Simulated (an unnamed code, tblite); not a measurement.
Isomers of Zn$_{2}$F$_{2}$⁺ (doublet), found by a short tight-binding search and relaxed with PBE0-D4/def2-SVP in the unnamed code.

The xTB rows come from tblite. HSE06 is defined as in plane-wave codes, on full-range PBE exchange.

Run but left out: HF/def2-SVP, MP2/def2-SVP, CCSD/def2-SVP, CCSD(T)/def2-SVP (flagged by the program: other roots).

Other spin states were run for one of them alone.

A:

Cartesian coordinates in Å:
```
Zn 1.364 0.048 0.471
Zn -1.364 -0.048 -0.471
F -0.079 -1.217 0.354
F 0.079 1.217 -0.354
```

B:

```tsv
atom	x (Å)	y (Å)	z (Å)
Zn1	-0.3329	0.7619	0.4914
Zn2	0.9710	-2.2036	-1.4226
F3	0.3090	-0.6618	-0.4306
F4	-0.9471	2.1034	1.3619
```

Q: Estimate their order by electronic energy at ωB97X-V/def2-TZVP, counted from the lowest.

A: B (0.0) < A (16.2), in kcal/mol.

Q: Do the other levels pick the same lowest one?

A: All that were run do. Energies above each level's lowest (kcal/mol):

```json
{"level": "GFN1-xTB", "A": "5.3", "B": "0.0"}
{"level": "GFN2-xTB", "A": "1.4", "B": "0.0"}
{"level": "PBE-D4/def2-TZVP", "A": "6.8", "B": "0.0"}
{"level": "r2SCAN-D4/def2-TZVP", "A": "7.0", "B": "0.0"}
{"level": "PBE0-D4/def2-TZVP", "A": "9.7", "B": "0.0"}
{"level": "HSE06-D4/def2-TZVP", "A": "9.3", "B": "0.0"}
{"level": "ωB97X-V/def2-TZVP", "A": "16.2", "B": "0.0"}
```
Point groups (tolerance 0.1 Å): A D2h, B C∞v. Lower isomers may exist.

Cost (inputs of 4 atoms), wall time on Arm Neoverse V1: wB97X-V/def2-TZVP single point in the unnamed code (2 runs), 10 to 11 s each on 4 threads. The hosts were shared, and the unnamed code was a development build.
